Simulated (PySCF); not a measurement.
Two-component Hartree-Fock for Hs⁹³⁺ (hassium, charge +93)

Start: [Ne] 3s2 3p3; 3p1/2 filled at m_j = -1/2, +1/2; 3p3/2 filled at m_j = +3/2. Calculated with PySCF 2.14 in an even-tempered Gaussian basis (17 s from 44 bohr⁻², ratio 2.4; 15 p from 58 bohr⁻², ratio 2.4; 4 d from 190 bohr⁻², ratio 2.6; 4 f from 290 bohr⁻², ratio 2.6): generalised Hartree-Fock with the X2C-1e Hamiltonian and a Gaussian nucleus; one run each with spin-orbit coupling (SO) switched off, then screened by Boettger's factors.

| spinor shell | electrons | ε, spin-free (eV) | ε, screened SO (eV) | weight of nominal j (screened SO) | rms radius, screened SO (bohr) |
| --- | --- | --- | --- | --- | --- |
| 1s1/2 | 2 | -184269.4 | -183999.1 | 1.000 | 0.0116 |
| 2s1/2 | 2 | -44551.8 | -44455.0 | 1.000 | 0.0471 |
| 2p1/2 | 2 | -36644.6 | -43516.6 | 1.000 | 0.0386 |
| 3s1/2 | 2 | -17649.9 | -17617.7 | 1.000 | 0.116 |
| 3p1/2 | 2 | -15456.0 | -17276.7 | 1.000 | 0.108 |
| 3p3/2 | 1 | -15456.0 | -14829.0 | 1.000 | 0.127 |

Task: Where does 2p3/2 lie, and what is the 2p spin-orbit splitting (screened SO)?

Result: At -34527.7 eV, 8988.9 eV above 2p1/2.

| quantity | spin-free | screened SO |
| --- | --- | --- |
| E (hartree) | -29672.20488 | -29997.45566 |
| M_J | 3/2 | 3/2 |
| ⟨J²⟩ | 3.750 | 3.750 |
| ⟨L²⟩ | 0.000 | 2.806 |
| ⟨S²⟩ | 3.750 | 1.587 |

Each row is a mean over spinors that exchange with the open shell spreads, by up to 45.722 eV (3s1/2).

Breit and QED terms are absent; they matter most for the inner s and p1/2 levels.

Densities and radii are taken from the X2C orbitals without a picture-change correction, which distorts them close to the nucleus.

Without spin-orbit coupling the j labels of p, d and f shells carry no meaning; the spin-free column gives the mean over the occupied spinors of each nl shell.

Of two timed runs behind this, the shorter took 5.6 s of wall time and the longer 11 s, on one thread of Arm Neoverse N1. The hosts were shared with other jobs. Work shared with other runs, such as the integrals, isn't counted.
